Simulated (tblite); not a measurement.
Parent: `[CH3:1][O:2][C@@H:3]([F:4])[SiH2:5][SiH3:6]` with C1–O2–C3–F4 66°, O2–C3–Si5–Si6 -46°, C2H9FOSi2.

Computed geometry: GFN2-xTB, gas phase. One conformer each, not checked by frequencies here.

```json
{"coordinate of the parent": "C1–O2", "value": "1.416 Å"}
{"coordinate of the parent": "O2–C3", "value": "1.376 Å"}
{"coordinate of the parent": "C3–F4", "value": "1.399 Å"}
{"coordinate of the parent": "C3–Si5", "value": "1.925 Å"}
{"coordinate of the parent": "Si5–Si6", "value": "2.312 Å"}
{"coordinate of the parent": "C1–O2–C3", "value": "115.5°"}
{"coordinate of the parent": "O2–C3–F4", "value": "109.6°"}
{"coordinate of the parent": "O2–C3–Si5", "value": "104.5°"}
{"coordinate of the parent": "F4–C3–Si5", "value": "110.0°"}
{"coordinate of the parent": "C3–Si5–Si6", "value": "105.4°"}
```

Problem. How does the shared frame change in `[CH3:1][O:2][C@H:3]([F:4])[SiH2:5][SiH2:6][F:7]` with C1–O2–C3–F4 -67°, O2–C3–Si5–Si6 50°, C3–Si5–Si6–F7 180°, C2H8F2OSi2? Atoms pair as C1 = C1, O2 = O2, C3 = C3, F4 = F4, Si5 = Si5, Si6 = Si6 (parent first).

Solution. 
```
    parent    relative  value in the relative  change
     C1–O2       C1–O2                1.417 Å  +0.001
     O2–C3       O2–C3                1.376 Å   0.000
     C3–F4       C3–F4                1.399 Å   0.000
    C3–Si5      C3–Si5                1.923 Å  -0.002
   Si5–Si6     Si5–Si6                2.305 Å  -0.007
  C1–O2–C3    C1–O2–C3                 115.5°     0.0
  O2–C3–F4    O2–C3–F4                 109.6°     0.0
 O2–C3–Si5   O2–C3–Si5                 104.5°     0.0
 F4–C3–Si5   F4–C3–Si5                 109.9°    -0.1
C3–Si5–Si6  C3–Si5–Si6                 104.5°    -0.9
```

Of the parent's bonds, Si5–Si6 changes most (-0.007 Å). Bonds of the relative outside the shared frame: Si6–F7 1.620 Å. Point group C1 → C1.

Problem. How does the shared frame change in `[CH3:1][O:2][C@@H:3]([F:4])[SiH2:5][SiH2:6][CH:7]([F:8])[F:9]` with C1–O2–C3–F4 65°, O2–C3–Si5–Si6 -33°, C3–Si5–Si6–C7 -167°, Si5–Si6–C7–F8 -156°, C3H9F3OSi2? Atoms pair as C1 = C1, O2 = O2, C3 = C3, F4 = F4, Si5 = Si5, Si6 = Si6 (parent first).

Solution. 
```json
{"parent": "C1–O2", "relative": "C1–O2", "value in the relative": "1.418 Å", "change": "+0.002"}
{"parent": "O2–C3", "relative": "O2–C3", "value in the relative": "1.381 Å", "change": "+0.005"}
{"parent": "C3–F4", "relative": "C3–F4", "value in the relative": "1.395 Å", "change": "-0.004"}
{"parent": "C3–Si5", "relative": "C3–Si5", "value in the relative": "1.928 Å", "change": "+0.003"}
{"parent": "Si5–Si6", "relative": "Si5–Si6", "value in the relative": "2.320 Å", "change": "+0.008"}
{"parent": "C1–O2–C3", "relative": "C1–O2–C3", "value in the relative": "115.9°", "change": "+0.4"}
{"parent": "O2–C3–F4", "relative": "O2–C3–F4", "value in the relative": "109.4°", "change": "-0.2"}
{"parent": "O2–C3–Si5", "relative": "O2–C3–Si5", "value in the relative": "102.5°", "change": "-2.0"}
{"parent": "F4–C3–Si5", "relative": "F4–C3–Si5", "value in the relative": "110.0°", "change": "0.0"}
{"parent": "C3–Si5–Si6", "relative": "C3–Si5–Si6", "value in the relative": "96.2°", "change": "-9.2"}
```

Of the parent's bonds, Si5–Si6 changes most (+0.008 Å). Bonds of the relative outside the shared frame: Si6–C7 1.950, C7–F8 1.361, C7–F9 1.370 Å. Point group C1 → C1.

Problem. How does the shared frame change in `[CH3:1][C:2]#[C:3][SiH2:4][SiH2:5][C@@H:6]([F:7])[O:8][CH3:9]` with C3–Si4–Si5–C6 -161°, Si4–Si5–C6–F7 -150°, Si5–C6–O8–C9 175°, C5H11FOSi2? Atoms pair as C1 = C9, O2 = O8, C3 = C6, F4 = F7, Si5 = Si5, Si6 = Si4 (parent first).

Solution. 
| parent | relative | value in the relative | change |
| --- | --- | --- | --- |
| C1–O2 | C9–O8 | 1.415 Å | -0.001 |
| O2–C3 | O8–C6 | 1.380 Å | +0.004 |
| C3–F4 | C6–F7 | 1.394 Å | -0.005 |
| C3–Si5 | C6–Si5 | 1.928 Å | +0.003 |
| Si5–Si6 | Si5–Si4 | 2.314 Å | +0.002 |
| C1–O2–C3 | C9–O8–C6 | 115.4° | -0.1 |
| O2–C3–F4 | O8–C6–F7 | 109.7° | +0.1 |
| O2–C3–Si5 | O8–C6–Si5 | 105.1° | +0.6 |
| F4–C3–Si5 | F7–C6–Si5 | 110.9° | +0.9 |
| C3–Si5–Si6 | C6–Si5–Si4 | 104.2° | -1.2 |

Of the parent's bonds, O2–C3 and C3–F4 change most and about equally (-0.005 to +0.004 Å). Bonds of the relative outside the shared frame: C1–C2 1.446, C2≡C3 1.206, C3–Si4 1.847 Å. Point group C1 → C1.

Problem. How does the shared frame change in `[CH3:1][O:2][C@@H:3]([F:4])[SiH2:5][SiH2:6][CH:7]([CH3:8])[CH3:9]` with C1–O2–C3–F4 66°, O2–C3–Si5–Si6 -52°, C3–Si5–Si6–C7 59°, Si5–Si6–C7–C8 50°, C5H15FOSi2? Atoms pair as C1 = C1, O2 = O2, C3 = C3, F4 = F4, Si5 = Si5, Si6 = Si6 (parent first).

Solution. 
| parent | relative | value in the relative | change |
| --- | --- | --- | --- |
| C1–O2 | C1–O2 | 1.415 Å | -0.001 |
| O2–C3 | O2–C3 | 1.376 Å | 0.000 |
| C3–F4 | C3–F4 | 1.399 Å | 0.000 |
| C3–Si5 | C3–Si5 | 1.926 Å | +0.001 |
| Si5–Si6 | Si5–Si6 | 2.316 Å | +0.004 |
| C1–O2–C3 | C1–O2–C3 | 115.5° | 0.0 |
| O2–C3–F4 | O2–C3–F4 | 109.6° | 0.0 |
| O2–C3–Si5 | O2–C3–Si5 | 105.4° | +0.9 |
| F4–C3–Si5 | F4–C3–Si5 | 109.6° | -0.4 |
| C3–Si5–Si6 | C3–Si5–Si6 | 107.0° | +1.6 |

Of the parent's bonds, Si5–Si6 changes most (+0.004 Å). Bonds of the relative outside the shared frame: Si6–C7 1.918, C7–C8 1.526, C7–C9 1.526 Å. Point group C1 → C1.

Time and hardware: 5 timed runs behind this (GFN2-xTB geometry optimisation; inputs of 15 to 24 atoms) took 1 to 3.6 s of wall time each (median 2.3 s), on one thread of Arm Neoverse N1. The hosts were shared, so the times are rough.
